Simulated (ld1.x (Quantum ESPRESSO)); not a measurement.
**praseodymium (Pr): ultrasoft pseudisation with LDA (PZ), scalar-relativistic reference atom.**

| Property | Result |
| --- | --- |
| Element | Pr |
| Generator | ld1.x (Quantum ESPRESSO) 7.5 |
| Type | ultrasoft |
| Functional | LDA (PZ) |
| Relativity | scalar-relativistic |
| Frozen core | [Kr] 4d10 4f2 |
| Valence charge | 11 |
| Reference configuration | 5s2 5p6 5d1 6s2 6p0 |
| Partial waves | 5s (bound): rcut 2.15, rcutus 2.80 bohr; 6s (bound): rcut 2.15, rcutus 2.80 bohr; 5p (bound): rcut 2.45, rcutus 2.75 bohr; 6p (bound, empty): rcut 2.45, rcutus 2.75 bohr; 5d (bound): rcut 3.55, rcutus 3.75 bohr; 5d channel at 0.2 Ry: rcut 3.55, rcutus 3.75 bohr; 5f channel at 0.5 Ry: rcut 3.05, rcutus 3.25 bohr; 5f channel at 1.65 Ry: rcut 3.05, rcutus 3.25 bohr |
| Local potential | all-electron potential smoothed inside 2.25 bohr (lloc = -1) |
| Core correction | Bessel-smoothed model core inside 2.35 bohr |
| Augmentation charge | PSQ, inside the norm-conserving radii |

All-electron outer shells of the reference configuration (LDA (PZ), scalar-relativistic, ld1.x):

```
shell  level (eV)  outermost node (bohr)  outermost maximum (bohr)
   4d     -116.80                   0.30                      0.64
   5s      -42.30                   0.73                      1.33
   5p      -24.05                   0.79                      1.51
   4f       -6.44                      –                      0.68
   6s       -3.95                   1.77                      3.61
   5d       -3.13                   0.90                      2.14
   6p       -1.41                   2.11                      4.82
```

Question: Does the generator finish with these settings?

Answer: Yes, a potential is produced and its reference levels are reproduced.

Question: Is the overlap operator S = 1 + Σ q|β⟩⟨β| positive definite (Bessel basis up to 400 Ry)?

Answer: No: its lowest eigenvalue is -0.184, in the d channel, so the generalised eigenproblem breaks down once the basis is large enough.

Its largest configuration-test error is -222 meV (5s2 5p6 5d0 6s0 6p0). Test run stopped at test 5 of 7 (negative rho).

The ghost test of this file was not conclusive. Its overlap operator is not positive definite in a basis up to 400 Ry (lowest eigenvalue p -0.13, d -0.18), so the file is unfit for use: the generalised eigenproblem breaks down once the basis is large enough, and its test numbers describe a broken file.

Time and hardware: the calculation behind this took 3.9 s of wall time on one thread (processor not recorded).
